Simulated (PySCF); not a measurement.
What settings do to a single point of Sm2S3

The sound run of Sm2S3 (singlet in the valence; each metal's 4f electrons, 5 of them, lie in its core potential, out of spins and levels) uses PySCF 2.14.0, RKS PBE0, Sm lcecp-1-SVP with ECP51, S def2-SVP; non-relativistic Hamiltonian with scalar-relativistic core potentials where named; density fitting; no spin-orbit coupling, grid (50, 194), threshold 1e-8 Eh and 55 cycles, at the relaxed geometry:

```xyz
5

Sm   -0.6408   -0.0622    2.4018
Sm   -0.6408   -0.0622   -2.4018
S    -1.6582   -0.1609    0.0000
S     1.6916    0.1642    2.6269
S     1.6916    0.1642   -2.6269
```

There Sm1 has a Mulliken charge of 0.68 e and the dipole about the centre of mass is 12.05 D. Each run below changes one thing and starts from free metal ions and neutral atoms unless it says otherwise; with 55 cycles, smearing, a level shift and second-order steps follow where DIIS fails, and their cycles count. Energy shifts count from the sound run. On f atoms grids over 110 angular points are at least (60, 302).

```csv
change,outcome,cycles,energy shift (eV),largest force component (eV/Å),charge on Sm1 (e),dipole about the centre of mass (D)
start from a density of up to 30 smeared cycles (not counted),converged,9,0.0000,0.02,0.68,12.05
"S4 put 1.1 Å from Sm1, limit 67 cycles",converged,13,112.59,433.61,-0.88,4.79
threshold 0.0001,converged,7,0.0001,0.02,0.68,12.04
"grid (10, 14)",converged,12,1.27,11.09,0.55,12.04
```

**Question.** How does the run with this change end: all coordinates × 1.05?

**Answer.** outcome converged, cycles 12, energy shift (eV) 0.42, largest force component (eV/Å) 2.00, charge on Sm1 (e) 0.73, dipole about the centre of mass (D) 12.76.

Unsound on purpose, so not properties of the compound: S4 put 1.1 Å from Sm1, limit 67 cycles; grid (10, 14).

Forces carry noise of the integration grid, about 0.01 to 0.03 eV/Å.

A frequency check found unstable modes (1, the lowest at -33 cm⁻¹), so the relaxed geometry is a saddle point, or these are noise. An lcecp potential fixes the number of 4f electrons, so in runs with it no electron can move into or out of that shell.

Time and hardware: 7 timed runs behind this (inputs of 5 atoms) needed 6.8 s to 5.6 min of wall time each (median 9.6 s), on 2 threads of Arm Neoverse V1. The hosts were shared with other jobs, which can slow a run.
